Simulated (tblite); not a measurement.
Compound: C₅F₂NO (doublet state).
SMILES with atom numbers: `[N:1]#[C:2]/[C:3]([F:4])=[C:5]1/[O:6][C:7]=[C:8]1[F:9]`

The geometry is computed with GFN2-xTB (gas phase). This method treats the open shell by occupation alone, without spin polarisation.

Q: List the bond lengths, angles and torsions at this level.

A: 
```
 bond  length (bohr)   order
N1≡C2          2.163  triple
C2–C3          2.674  single
C3–F4          2.521  single
C3=C5          2.542  double
C5–O6          2.618  single
O6–C7          2.633  single
C7=C8          2.559  double
C8–F9          2.482  single
C5–C8          2.776  single
```

Orders are formal, as drawn. A selection of angles:
```
   angle  degrees
N1–C2–C3    179.5
C2–C3–F4    117.0
C2–C3–C5    121.7
F4–C3–C5    121.2
C3–C5–O6    129.6
C3–C5–C8    136.8
O6–C5–C8     92.3
C5–O6–C7     84.7
O6–C7–C8     97.1
C7–C8–F9    139.0
C5–C8–C7     83.0
C5–C8–F9    133.1
```

Dihedral angles: C2–C3–C5–O6 -176° (antiperiplanar); C3–C5–O6–C7 156° (antiperiplanar); C5–O6–C7–C8 14° (synperiplanar); O6–C7–C8–F9 -168° (antiperiplanar); C3–C5–C8–C7 -154° (antiperiplanar). The mirror-image conformer, all signs reversed, is as good.

O6 (oxygen bonded to 2 C) is bent (angle 84.7°). The C–F distances run from 1.313 Å (C8–F9, drawn single) to 1.334 Å (C3–F4, drawn single), a spread of 0.021 Å. C5 (carbon bonded to 2 C and O) is almost planar (angles 136.8°, 129.6° and 92.3°, sum 358.7°, 0.09 Å off the plane of its three neighbours). C8 (carbon bonded to 2 C and F) has angles 139.0°, 133.1° and 83.0°, sum 355.1°, 0.16 Å off the plane of its three neighbours. C3 (carbon bonded to 2 C and F) is planar (angles 121.7°, 121.2° and 117.0°, sum 359.9°, 0.02 Å off the plane of its three neighbours). The 4 C–C bonds span 1.345 Å (C3=C5, drawn double) to 1.469 Å (C5–C8, drawn single), a spread of 0.124 Å. The 4-membered ring C5–O6–C7–C8 has internal angles of 83.0° to 97.1°; it is puckered, 0.08 Å rms from its mean plane, widest ring torsion 14°.

Point group: C1 (no symmetry element, even within 0.4 Å). Its GFN2-xTB frequencies are all real (lowest 84 cm⁻¹).

On an Arm Neoverse V1 with one thread, on a shared host, this took 0.26 s wall. That covers the optimisation of the geometry.
